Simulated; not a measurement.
Values are calculated unless marked as measured or tabulated.
All-electron atom: Am73+ in [Ar] 3d4. Code: a radial shooting solver on a logarithmic mesh with Libxc functionals. Model: scalar-relativistic Kohn-Sham, PBE, spin-unpolarised, spherical densities, point nucleus.

Normalised radial functions P(r) = r R(r), r in bohr:

```
   r/bohr * 1s, o 3d (the largest magnitude, 7.66, reaches the edge; | marks zero, & curves that meet)
 0.001395 o                            *
 0.001921 o                                  *
 0.002645 o                                        *
 0.003642 o                                              *
 0.005016 o                                                   *
 0.006963 o                                                      *
 0.009589 o                                                     *
  0.01321 |o                                              *
  0.01819 | o                                   *
  0.02504 |  o                     *
  0.03449 |     o      *
  0.04788 |    *     o
  0.06593 |*               o
   0.0908 *                    o
    0.125 *                   o
   0.1722 *             o
    0.239 *     o
   0.3292 *o
   0.4533 &
```

1s: eigenvalue -131525 eV, 0 radial nodes, <r> = 0.0130 bohr, 90 % of the charge inside 0.0241 bohr. 3d: eigenvalue -9159.6 eV, 0 radial nodes, <r> = 0.124 bohr, 90 % of the charge inside 0.189 bohr.

The calculation behind this took 0.13 s of wall time on one thread (processor not recorded).
